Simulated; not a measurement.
Results at the PBE0-D4/def2-TZVP geometry: LUMO energy (ωB97M-V/def2-TZVPP) 1.63 eV; LUMO energy (PBE/def2-TZVPP) -1.52 eV; HOMO energy (ωB97M-V/def2-TZVPP) -9.40 eV.

Each molecule was computed in one conformer, which needn't be the lowest.

(1) Which molecule gave them?
A. `C[SiH]1[AlH][GeH2]1`
B. `N=C1C[CH]1[GeH3]`
C. `[CH3][Al]1[S][CH]1F`
D. `CC#[C][GeH2][NH2]`

## Answers

(1) B. The others give `[CH3][Al]1[S][CH]1F`: 0.56, -1.81, -8.84; `C[SiH]1[AlH][GeH2]1`: -0.51, -2.93, -7.95; `CC#[C][GeH2][NH2]`: 1.87, -0.73, -9.58.

Wall-clock times of runs on species here: PBE0-D4/def2-TZVP relaxation (4 runs), 20 to 39 s each. They ran on 4 threads of various AMD EPYC, Arm Neoverse and Intel Xeon processors. Shared hosts; development build.
